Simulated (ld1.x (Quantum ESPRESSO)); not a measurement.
Scattering properties, TM potential for Pa (Z = 91)

Pa, norm-conserving Troullier–Martins (Kleinman–Bylander form), made with ld1.x (Quantum ESPRESSO) 7.5 (PBE, scalar-relativistic). Core [Xe] 4f14 5d10, reference 5f2 6s2 6p6 6d1 7s1 7p0 (charge +1). Waves: 6s (bound): rc 1.55 bohr; 6d (bound): rc 4.00 bohr; 5f (bound): rc 1.15 bohr; 6p (bound): rc 2.35 bohr. Local part: the p channel. Core correction: Bessel-smoothed model core inside 1.00 bohr.

Occupied shells without a wave of their own: 7s. They enter only through the test configuration that unscreens the potential, and ld1.x also counts them in the model core charge.

The phase is arctan(r·u′/u) with u = r·R(r), unwrapped; energies in Ry, scanned from -6 to 5 Ry. A pole is an energy at which the radial function vanishes at the test radius. The pseudo phase is shifted by a multiple of π to meet the all-electron one at the reference energy, and phase errors are pseudo minus all-electron; the curves can meet again beyond the range given. Levels narrower than the energy grid can be missing from the lists of poles.

Problem. For each channel, where are the poles, and over which energies does the pseudopotential scatter like the atom?

Solution.

| channel | radius (bohr) | reference energy (Ry) | poles, all-electron | poles, pseudo | unbroken range about the reference energy with phases within 0.05 rad | phase error 1 Ry above the reference energy (rad) |
| --- | --- | --- | --- | --- | --- | --- |
| s | 4.35 | -3.80 | -0.12, 3.19 | -0.28, 1.76, 4.28 | below -1.1 | -0.000 |
| p | 4.35 | -2.08 | -2.07, 0.70, 4.34 | -2.07, 0.62, 3.77 | below -0.5 | -0.002 |
| d | 4.35 | -0.57 | -0.38, 2.10 | -0.38, 2.01 | below 0.6 | -0.017 |
| f | 4.35 | -0.61 | -0.58, 1.32, 4.27 | -0.58, 1.33, 4.47 | below 2.3 | +0.004 |

The potential misses its own reference levels by up to 0.6 eV. ld1.x takes every shell without a wave as core, so the model core holds the 7s electrons as well and exchange and correlation see them twice. This cancels in the reference configuration, but the file is broken for other ones, and its errors say nothing about a proper core correction.

Phases in the d channel:

| E (Ry) | all-electron | pseudo |
| --- | --- | --- |
| -6.00 | 1.473 | 1.473 |
| -5.74 | 1.471 | 1.471 |
| -5.48 | 1.468 | 1.468 |
| -5.22 | 1.465 | 1.465 |
| -4.96 | 1.462 | 1.462 |
| -4.70 | 1.459 | 1.459 |
| -4.44 | 1.455 | 1.455 |
| -4.18 | 1.451 | 1.451 |
| -3.92 | 1.447 | 1.447 |
| -3.66 | 1.442 | 1.442 |
| -3.40 | 1.436 | 1.436 |
| -3.14 | 1.430 | 1.430 |
| -2.88 | 1.422 | 1.422 |
| -2.62 | 1.413 | 1.413 |
| -2.36 | 1.402 | 1.402 |
| -2.10 | 1.388 | 1.388 |
| -1.84 | 1.370 | 1.370 |
| -1.58 | 1.344 | 1.344 |
| -1.32 | 1.304 | 1.304 |
| -1.06 | 1.224 | 1.224 |
| -0.80 | 0.927 | 0.927 |
| -0.54 | -1.257 | -1.257 |
| -0.28 | -1.648 | -1.649 |
| -0.02 | -1.784 | -1.786 |
| 0.24 | -1.941 | -1.946 |
| 0.50 | -2.321 | -2.350 |
| 0.76 | -3.586 | -3.666 |
| 1.02 | -4.314 | -4.342 |
| 1.28 | -4.518 | -4.534 |
| 1.54 | -4.611 | -4.623 |
| 1.80 | -4.667 | -4.678 |
| 2.06 | -4.707 | -4.720 |
| 2.32 | -4.742 | -4.758 |
| 2.58 | -4.776 | -4.798 |
| 2.84 | -4.815 | -4.850 |
| 3.10 | -4.867 | -4.936 |
| 3.36 | -4.954 | -5.146 |
| 3.62 | -5.160 | -6.196 |
| 3.88 | -6.068 | -7.404 |
| 4.14 | -7.321 | -7.638 |
| 4.40 | -7.598 | -7.726 |
| 4.66 | -7.698 | -7.773 |
| 4.92 | -7.751 | -7.805 |

Run time: the calculation behind this took 2.6 s (wall time) on one thread (processor not recorded).
